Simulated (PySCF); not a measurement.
## Finite-field polarisability of At⁺ (astatine, charge +1)

[Xe] 4f14 5d10 6s2 6p4, high-spin 3P determinant. All numbers are calculated (PySCF 2.14, a scalar-relativistic core potential, in aug-cc-pVDZ-PP with ECP60MDF (5s4p3d, 32 functions)). Frozen: 5s2 5p6 5d10. Energy changes in a uniform field (μhartree):

```json
{"axis": "x", "F (au)": "0.003", "HF": "-102.194", "MP2": "-102.366", "CCSD": "-102.480", "CCSD(T)": "-102.578"}
{"axis": "x", "F (au)": "0.006", "HF": "-408.823", "MP2": "-409.512", "CCSD": "-409.971", "CCSD(T)": "-410.366"}
{"axis": "y", "F (au)": "0.0028", "HF": "-101.104", "MP2": "-102.434", "CCSD": "-103.053", "CCSD(T)": "-103.213"}
{"axis": "y", "F (au)": "0.0056", "HF": "-404.511", "MP2": "-409.840", "CCSD": "-412.320", "CCSD(T)": "-412.963"}
```

By symmetry the remaining axis equals x.

(1) Derive α along x at CCSD(T) from the two fields.

(2) And the mean polarisability at each level?

Spin-orbit coupling is strong in this species (close to jj coupling), so the high-spin LS determinant is a model state, not a physical level.

A double-zeta set is small for polarisabilities.

Answers

(1) With ΔE = −αF²/2 − γF⁴/24, α = −(16 ΔE(F) − ΔE(2F))/(6F²) = 22.79 bohr³.

(2) The components xx, yy, zz at CCSD(T) are 22.79, 26.33, 22.79, the third axis being equal by symmetry to one of the two computed. Means: HF 23.74, MP2 23.87, CCSD 23.94, CCSD(T) 23.97 bohr³.
